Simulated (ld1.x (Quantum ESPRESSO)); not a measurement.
## PBE PAW dataset for lawrencium (Lr), fully relativistic all-electron reference.

```
Element                 : lawrencium
Generator               : ld1.x (Quantum ESPRESSO) 7.5
Type                    : PAW
Functional              : PBE
Relativity              : fully relativistic
Frozen core             : [Xe] 4f14 5d10
Valence charge          : 25
Reference configuration : 5f14 6s2 6p6 6d0 7s2 7p1
Partial waves           : 6s (bound): rcut 1.75, rcutus 2.20 bohr; 7s (bound): rcut 1.75, rcutus 2.20 bohr; 6p (bound): rcut 2.15, rcutus 2.70 bohr; 7p (bound): rcut 2.15, rcutus 2.70 bohr; 6d (bound, empty): rcut 3.40, rcutus 3.90 bohr; 6d channel at 0.5 Ry: rcut 3.40, rcutus 3.90 bohr; 5f (bound): rcut 1.25, rcutus 1.30 bohr; 5f channel at 0.65 Ry: rcut 1.25, rcutus 1.30 bohr
Local potential         : all-electron potential smoothed inside 2.00 bohr (lloc = -1)
Core correction         : a·sin(br)/r model core inside 1.25 bohr
Augmentation charge     : PSQ, inside the norm-conserving radii
```

Open shells are filled in proportion to 2j + 1 (rel_dist='average').

All-electron outer shells of the reference configuration (PBE, scalar-relativistic, ld1.x):

```
shell  level (eV)  outermost node (bohr)  outermost maximum (bohr)
   5p     -321.88                   0.34                      0.58
   5d     -160.60                   0.36                      0.64
   6s      -73.69                   0.62                      1.07
   6p      -32.35                   0.72                      1.32
   5f      -14.33                   0.35                      0.76
   7s       -6.57                   1.40                      2.83
   6d       -2.95                   0.86                      2.02
   7p       -1.90                   1.84                      4.27
```

What the tests gave:

- Configuration tests: test run stopped at test 6 of 7 (negative norm?), 1 before it not solved; not counted: 5f14 6s2 6p6 6d0.5 7s1.5 7p1 (pseudo-atom not self-consistent, printed error +4.9 eV)
- Density cutoff estimated by the generator: 450 Ry

The ghost test of this file was not conclusive.

Generation and tests took about 7.7 s on one core of a shared server CPU.
